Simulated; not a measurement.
Saddle point of C2H8MgS, singlet (C₂H₆Mg ([CH3][Mg][CH3]) + H₂S → CH₄MgS ([CH3][Mg][SH]) + CH₄; bonds formed: C2–H4; dative contacts that become bonds: Mg1–S5; bonds broken: Mg1–C2, H4–S5), PBE0-D4/def2-TZVP structure:

Mg1  (-0.263, -0.157, -0.194)
C2  (0.648, 1.210, 1.233)
C3  (-1.522, -1.801, -0.384)
H4  (1.002, 1.386, -0.457)
S5  (1.090, 1.208, -1.943)
H6  (-0.251, 1.379, 1.844)
H7  (1.141, 2.186, 1.184)
H8  (1.315, 0.567, 1.821)
H9  (-1.889, -2.157, 0.584)
H10  (-2.400, -1.565, -0.995)
H11  (-1.018, -2.644, -0.868)
H12  (2.147, 0.387, -1.824)
(Å)

Energies are electronic, without zero-point energy. Barriers and step energies count from the start structure reached by relaxing down the imaginary mode; all methods use the PBE0-D4 structures, on which another method's saddle can fall below an end. Computed with an electronic-structure code (basis: def2-TZVPP, with def2-QZVPP for the basis limit); correlated methods freeze the cores. The outer core shell of Li, Na, Mg and K is correlated. The def2 sets are not built for correlating such inner shells, so the correlated values are less sure here. B3LYP uses VWN-RPA correlation. Extrapolation: Hartree–Fock as exp(−7.88 √X), correlation as X^−2.97.

```json
{"method": "SPW92", "barrier (kcal/mol)": "0.42", "step energy (kcal/mol)": "-30.19"}
{"method": "PBE-D4", "barrier (kcal/mol)": "4.27", "step energy (kcal/mol)": "-31.46"}
{"method": "BLYP-D4", "barrier (kcal/mol)": "7.10", "step energy (kcal/mol)": "-31.55"}
{"method": "r2SCAN-D4", "barrier (kcal/mol)": "5.08", "step energy (kcal/mol)": "-33.18"}
{"method": "B97M-V", "barrier (kcal/mol)": "?", "step energy (kcal/mol)": "-33.16"}
{"method": "PBE0-D4", "barrier (kcal/mol)": "6.64", "step energy (kcal/mol)": "-32.46"}
{"method": "B3LYP-D4", "barrier (kcal/mol)": "8.83", "step energy (kcal/mol)": "-32.36"}
{"method": "r2SCAN0-D4", "barrier (kcal/mol)": "7.15", "step energy (kcal/mol)": "-33.61"}
{"method": "BHLYP-D4", "barrier (kcal/mol)": "?", "step energy (kcal/mol)": "-33.48"}
{"method": "CAM-B3LYP-D4", "barrier (kcal/mol)": "10.25", "step energy (kcal/mol)": "-32.13"}
{"method": "wB97X-V", "barrier (kcal/mol)": "?", "step energy (kcal/mol)": "-32.25"}
{"method": "wB97M-V", "barrier (kcal/mol)": "10.62", "step energy (kcal/mol)": "-31.92"}
{"method": "B2PLYP", "barrier (kcal/mol)": "9.75", "step energy (kcal/mol)": "-32.67"}
{"method": "PBE-QIDH", "barrier (kcal/mol)": "8.70", "step energy (kcal/mol)": "-33.01"}
{"method": "RPA on PBE", "barrier (kcal/mol)": "11.37", "step energy (kcal/mol)": "-30.18"}
{"method": "HF", "barrier (kcal/mol)": "19.15", "step energy (kcal/mol)": "-35.84"}
{"method": "MP2", "barrier (kcal/mol)": "9.36", "step energy (kcal/mol)": "-32.54"}
{"method": "CCSD", "barrier (kcal/mol)": "12.39", "step energy (kcal/mol)": "-32.16"}
{"method": "CCSD(T)", "barrier (kcal/mol)": "10.75", "step energy (kcal/mol)": "-31.80"}
```

Problem. Fill in the withheld barriers. (An estimate is asked for; the value comes from the calculation.)

Solution. Computed: wB97X-V 10.66; B97M-V 8.59; BHLYP-D4 11.91 kcal/mol. Each is the energy of the saddle less that of the start structure, by the same method.

For comparison, the barrier by CCSD(T) at an estimated basis limit (MP2 extrapolated from triple and quadruple zeta, plus CCSD(T) − MP2 in triple zeta) is 9.83 kcal/mol.

No T1 diagnostic of these runs exceeds 0.010.

Labels in which every atom is bracketed show which atoms are joined, not bond orders.

For scale, one of the runs: CCSD(T)/def2-TZVPP, 248 basis functions, launched by `dft run in.yaml --threads 4 --pin off --events-out ev --progress --plain --max-ram 9574MiB`. Time: 110 s of wall clock on 4 CPU threads of a Oxide Virtual Turin-like; the host was shared. Peak host memory: 5.5 GiB.
